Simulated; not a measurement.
The numbers below are computed, except where a source is named.
Problem. These are the eigenvalues of the occupied orbitals of an atom or ion with whole-number occupations (Ry). Level of theory: scalar-relativistic Kohn-Sham, XLYP, spin-polarised, spherical densities, finite nucleus; Fermi nuclear charge, rms radius of each element as measured or else 0.836 A^(1/3) + 0.57 fm (a radial shooting solver on a logarithmic mesh with Libxc functionals).

| orbital | eigenvalue |
|---|---|
| 1s up | -15205.91 |
| 1s down | -15205.91 |
| 2s up | -3139.022 |
| 2s down | -3139.017 |
| 2p up | -2310.168 |
| 2p down | -2310.163 |
| 3s up | -847.6843 |
| 3s down | -847.6811 |
| 3p up | -627.4635 |
| 3p down | -627.4603 |
| 3d up | -501.3131 |
| 3d down | -501.3088 |
| 4s up | -246.2069 |
| 4s down | -246.2015 |
| 4p up | -175.0558 |
| 4p down | -175.0509 |
| 4d up | -127.1316 |
| 4d down | -127.1260 |
| 4f up | -83.66393 |
| 4f down | -83.65855 |
| 5s up | -66.32927 |
| 5s down | -66.31776 |
| 5p up | -42.47464 |
| 5p down | -42.46437 |
| 5d up | -24.83047 |
| 5d down | -24.81960 |
| 6s up | -13.57049 |
| 6s down | -13.53785 |
| 5f up | -8.82054 |
| 5f down | -8.80426 |
| 6p up | -6.89399 |
| 6p down | -6.84417 |
| 6d up | -2.12358 |
| 6d down | -2.05164 |
| 7s up | -1.79673 |
| 7s down | -1.69459 |
| 7p up | -0.61995 |
| 7d up | -0.04564 |

Which element is it, and in what charge state? The configuration may be excited. Open shells, if any, are filled with parallel spins first.

Solution. Z = 115, moscovium, charge 0: Mc in [Rn] 5f14 6d9 7s2 7p3 7d1. The list shows which subshells hold electrons but not how many an open one holds; the 1s level, -7603 hartree, gives Z - s = 123.3 by -(Z - s)^2/2, which with screening and relativity narrows Z to a few neighbours, and the depths of the outer levels then fix element, charge and occupations together.

The calculation behind this took 0.46 s on one thread (processor not recorded).
